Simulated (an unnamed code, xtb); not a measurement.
Species: IrO3, net charge 0, quartet state. The spin state was set by rule; other spins were not relaxed. SMILES: [O]=[Ir](=[O])=[O]

Atoms: Ir1, O2, O3, O4. Bonds: Ir1-O2, Ir1-O3, Ir1-O4.

Optimised bond lengths (Å) and angles (degrees) at several levels: GFN-FF with xtb; GFN1-xTB with xtb; GFN2-xTB with xtb; B3LYP-D3(BJ)/def2-TZVP with the unnamed code.

```json
[
 {"coordinate": "Ir1-O2", "GFN-FF": "1.758", "GFN1-xTB": "1.690", "GFN2-xTB": "1.689", "B3LYP-D3(BJ)/def2-TZVP": "1.748"},
 {"coordinate": "O2-Ir1-O3", "GFN-FF": "120.0", "GFN1-xTB": "120.0", "GFN2-xTB": "120.0", "B3LYP-D3(BJ)/def2-TZVP": "117.9"}
]
```
